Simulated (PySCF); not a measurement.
Cl3Ga, triplet, at a GFN2-xTB geometry (such geometries of metal compounds can be far from the true shape) (a higher spin typed on purpose: for a closed-shell molecule this is an excited state).

Here is a job for PySCF.
```python
from pyscf import gto, scf, dft

mol = gto.Mole()
mol.atom = '''
    Ga   -0.45767992    0.06399269    0.53548351
    Cl   -1.71403785   -1.30659704   -0.58862602
    Cl    0.69151346    1.64016877   -0.81695315
    Cl    1.85711718   -0.45026428    0.42910924
'''
mol.basis = 'def2-tzvp'
mol.spin = 2
mol.verbose = 4
mol.build()

mf = dft.UKS(mol)
mf.xc = 'tpss'
mf = mf.density_fit(auxbasis='def2-universal-jkfit')
mf.kernel()
```

Problem. Give the Mulliken (on the basis functions themselves) charges in atom order at the level DF-TPSS/def2-TZVP (PySCF).

Solution. Ga1 0.52, Cl2 -0.26, Cl3 -0.13, Cl4 -0.13

Problem. What is the computed number of basis functions (DF-TPSS/def2-TZVP)?

Solution. 159

Problem. What is the computed total energy (DF-TPSS/def2-TZVP)?

Solution. -3305.5992 Eh

Problem. Estimate the <S^2> that DF-TPSS/def2-TZVP returns for this input.

Solution. 2.005

Problem. Predict the dipole moment from DF-TPSS/def2-TZVP.

Solution. 1.53 D

Problem. What HOMO energy does DF-TPSS/def2-TZVP give?

Solution. -6.03 eV

These values belong to the state on which the SCF converged, which isn't shown to be the lowest.
